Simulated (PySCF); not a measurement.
Members of one family of related compounds. Theory: PySCF, TDDFT CAM-B3LYP/def2-SVPD, vertical, gas phase, core orbitals frozen in the response. Geometries: PBE0-D3(BJ)/def2-SVP; one conformer of each isolated species. Triplets are in the Tamm–Dancoff approximation.

Task: Rank by computed lowest triplet energy, highest first.
A. `COC(F)F`
B. `O=S(=O)(C(F)(F)F)C`
C. `C/C=N\C`
D. `COC(F)(F)F`
E. `CSC(F)(F)F`

Result: D (8.85 eV), A (8.29 eV), B (7.46 eV), E (5.11 eV), C (4.11 eV).

| SMILES | T1 (eV) | f (S1) | S1 (eV) | first f ≥ 0.01 (nm) | HOMO (eV) | S1 mainly |
| --- | --- | --- | --- | --- | --- | --- |
| COC(F)(F)F | 8.85 | 0.009 | 9.03 | 129 | -11.07 | H→L (94%) |
| COC(F)F | 8.29 | 0.028 | 8.51 | 146 | -10.50 | H→L (94%) |
| CS(=O)(=O)C(F)(F)F | 7.46 | 0.001 | 7.87 | 148 | -10.70 | H→L+1 (41%) |
| CSC(F)(F)F | 5.11 | 0.000 | 5.65 | 174 | -8.96 | H→L (78%) |
| C/C=N\C | 4.11 | 0.000 | 4.91 | 183 | -8.35 | H→L (98%) |

H and L stand for HOMO and LUMO.

- `COC(F)(F)F`: Löwdin shares by element: HOMO oxygen 57%, carbon 16% or more, hydrogen 15% or more; LUMO carbon 46%, hydrogen 20% or more (atoms not listed hold the other 33%).
- `COC(F)F`: Löwdin shares by element: HOMO oxygen 58%, carbon 14% or more, hydrogen 13% or more; LUMO carbon 47%, hydrogen 23% or more (atoms not listed hold the other 31%).
- `CS(=O)(=O)C(F)(F)F`: Löwdin shares by element: HOMO oxygen 51%, sulfur 12%, carbon 12% or more (atoms not listed hold the other 25%); LUMO sulfur 31%, hydrogen 19% or more, carbon 15% or more (atoms not listed hold the other 36%).
- `CSC(F)(F)F`: Löwdin shares by element: HOMO sulfur 71%, carbon 17%; LUMO sulfur 54%, carbon 21%, hydrogen 7% or more (atoms not listed hold the other 18%).
- `C/C=N\C`: Löwdin shares by element: HOMO nitrogen 58%, carbon 30%; LUMO carbon 48%, nitrogen 34% (atoms not listed hold the other 19%).

Time and hardware: 5 timed runs behind this (TDDFT CAM-B3LYP/def2-SVPD; inputs of 9 to 11 atoms) took 20 s to 2.6 min of wall time each (median 32 s), on one thread of Arm Neoverse V1 or Arm Neoverse V2 (where recorded). Some hosts were shared with other jobs, which can slow a run.
